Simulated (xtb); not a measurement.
CH3O, charge -1, singlet, at a GFN2-xTB geometry; GFN2-xTB in xtb.

Starting point, a job that works:

The xtb input:
```
$ xtb mol.xyz --gfn 2 --chrg -1 --uhf 0 --json

# file mol.xyz
5

C     -0.02331881     0.51924115    -0.01539977
O      0.03468978    -0.77243926     0.02290917
H     -1.08639489     0.97405626    -0.04951263
H      0.45655976     1.07094605     0.88097598
H      0.49222972     1.01906489    -0.92233812
```

It converges to -7.87165 Eh.

Edit:
```diff
-$ xtb mol.xyz --gfn 2 --chrg -1 --uhf 0 --json
+$ xtb mol.xyz --gfn 2 --chrg -1 --uhf 1 --json
```

Question: Predict the outcome of the edited job.

Answer: --uhf was given the multiplicity, not the number of unpaired electrons. The program accepts it and gives the same energy as the correct input, -7.87165 Eh, so here the slip does no harm.

Edit:
```diff
-H      0.49222972     1.01906489    -0.92233812
+H     0.13134575    0.66918827   -0.28748127
```

Question: What does the program do after this edit?

Answer: Atom 5 was placed far too close to atom 1. The run ends without an error, but with the wrong result: -4.90438 Eh against -7.87165 Eh for the correct input (2.97 Eh). Signs: gap 9.63 eV in place of 10.73 eV; gradient norm 14.877 Eh/bohr in place of 0.000 Eh/bohr.

Edit:
```diff
-$ xtb mol.xyz --gfn 2 --chrg -1 --uhf 0 --json
+$ xtb mol.xyz --gfn 2 --json
+# file .CHRG
+0
+
```

Question: What does the program do after this edit?

Answer: A .CHRG file left from another job sets the charge, as no --chrg was typed. The run ends without an error, but with the wrong result: -7.61952 Eh against -7.87165 Eh for the correct input (158.2 kcal/mol). Signs: gap 12.68 eV in place of 10.73 eV; gradient norm 0.047 Eh/bohr in place of 0.000 Eh/bohr.

Edit:
```diff
-H      0.49222972     1.01906489    -0.92233812
+H     0.49222972    1.01906489
```

Question: Predict the outcome of the edited job.

Answer: The z coordinate of atom 5 was lost. The program stops before any SCF cycle: `-1- Error: Could not parse coordinates from xyz file`.
